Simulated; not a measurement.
Reaction (formal exchange of groups at a B–Cl bond): `Cl[BH][ZnH]` + `O[SiH2]C(O)(F)F` → `O[SiH2][BH][ZnH]` + `OC(F)(F)Cl`

Gas-phase electronic energies from the program, PBE0-D4/def2-TZVP geometries. CCSD(T)/CBS is the MP2 limit (def2-TZVPP, def2-QZVPP) plus CCSD(T) − MP2 in def2-TZVPP, frozen cores. Functionals use def2-TZVPP. B3LYP here is the variant with VWN-RPA as its local correlation; programs differ in this. Scalar relativity is left out up to krypton. One conformer a species, not always the lowest.

```json
{"level": "PBE-D4", "ΔE (kJ/mol)": "145.8", "difference from CCSD(T)/CBS": "-10.0"}
{"level": "r2SCAN-D4", "ΔE (kJ/mol)": "149.5", "difference from CCSD(T)/CBS": "-6.3"}
{"level": "PBE0-D4", "ΔE (kJ/mol)": "145.4", "difference from CCSD(T)/CBS": "-10.4"}
{"level": "PBE", "ΔE (kJ/mol)": "146.1", "difference from CCSD(T)/CBS": "-9.7"}
{"level": "B3LYP", "ΔE (kJ/mol)": "156.8", "difference from CCSD(T)/CBS": "1.0"}
{"level": "MP2/def2-TZVPP", "ΔE (kJ/mol)": "159.7", "difference from CCSD(T)/CBS": "3.9"}
{"level": "SCS-MP2/def2-TZVPP", "ΔE (kJ/mol)": "158.7", "difference from CCSD(T)/CBS": "2.9"}
{"level": "CCSD(T)/def2-TZVPP", "ΔE (kJ/mol)": "152.8", "difference from CCSD(T)/CBS": "-3.0"}
{"level": "MP2/CBS(def2)", "ΔE (kJ/mol)": "162.8", "difference from CCSD(T)/CBS": "7.0"}
{"level": "CCSD/CBS(def2)", "ΔE (kJ/mol)": "155.9", "difference from CCSD(T)/CBS": "0.1"}
{"level": "CCSD(T)/CBS", "ΔE (kJ/mol)": "155.8", "difference from CCSD(T)/CBS": "0"}
```

Largest T1 diagnostic among the species: 0.015.

CCSD(T)/CBS has its own doubt, a few kJ/mol, so smaller differences from it don't rank the levels.

Wall times of runs on species here (5 to 10 atoms): PBE-D4/def2-TZVPP single point (4 runs), 2 to 2.9 s each; r2SCAN-D4/def2-TZVPP single point (4 runs), 3.8 to 6 s each; PBE0-D4/def2-TZVP relaxation (4 runs), 13 to 44 s each; CCSD(T)/def2-TZVPP single point (2 runs), 87 s to 4 min each. They ran on 2 to 4 threads of Arm Neoverse V1 or Arm Neoverse V2. The hosts were shared, so the times are rough. The program was a development build.
